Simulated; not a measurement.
Input (B2PLYP/def2-TZVPD):

Input:
```yaml
crystal:
  periodic: [false, false, false]
  atoms:
    - {symbol: C, position_ang: [-0.95996246, -1.11005754, -0.62521738]}
    - {symbol: C, position_ang: [0.23956458, -0.17384946, -0.59056356]}
    - {symbol: C, position_ang: [1.52908113, -0.83805889, 0.02922468]}
    - {symbol: C, position_ang: [0.06609459, 1.04385345, 0.16775925]}
    - {symbol: O, position_ang: [-0.92292247, 1.19485397, 0.94832779]}
    - {symbol: H, position_ang: [-1.20760704, -1.47369234, 0.37194651]}
    - {symbol: H, position_ang: [-1.83862268, -0.61923856, -1.04279244]}
    - {symbol: H, position_ang: [-0.72185562, -1.96954308, -1.24897007]}
    - {symbol: H, position_ang: [0.54334058, 0.14890000, -1.59692031]}
    - {symbol: H, position_ang: [1.75229131, -1.70272961, -0.59329675]}
    - {symbol: H, position_ang: [2.39173959, -0.17320244, 0.01956341]}
    - {symbol: H, position_ang: [1.33176393, -1.17292668, 1.04608200]}
    - {symbol: H, position_ang: [0.81049883, 1.84074597, 0.11750848]}
    - {symbol: H, position_ang: [-0.92683600, 2.03152949, 1.45303878]}
basis:
  gaussian:
    orbitals: def2-TZVPD
hamiltonian:
  xc: {name: B2PLYP}
total_charge: 1
magnetization: {spin_polarized: false}
correlation: {electrons: outside_noble_gas}
```

Output:

```
Functional definition: B2PLYP
integrals: 0.69 GiB planned
1873 factors; integrals over basis functions are off by at most 9.6e-4 eV
0.42 GiB of the device are held for the grids
1.36 GiB of device memory are held for the factors and their scratch space
mean field: 1.90 GiB planned
mean field evaluation 1: about -6311.9911 eV, gradient 7.3e1 eV
mean field evaluation 2: about -6312.0284 eV, gradient 7.3e1 eV
mean field evaluation 4: about -6322.9320 eV, gradient 7.4e0 eV
mean field evaluation 8: about -6323.0319 eV, gradient 8.1e-1 eV
mean field evaluation 16: about -6323.0332 eV, gradient 2.5e-4 eV
mean field -6323.03320533 eV, -232.3671843901 hartree, gradient 3.6e-6 eV, S^2 0.000000; 0 other end points of the search recorded, 0 dependent functions left out
5 core orbitals not correlated
reference -6323.03337211 eV, -232.3671905192 hartree; 15, 15 occupied and 249, 249 virtual orbitals, 1873 factors
second order -29.18769334 eV of doubles, -0.00000000 eV of singles
Total energy: -6330.91404931 eV, -232.6568000646 hartree
```
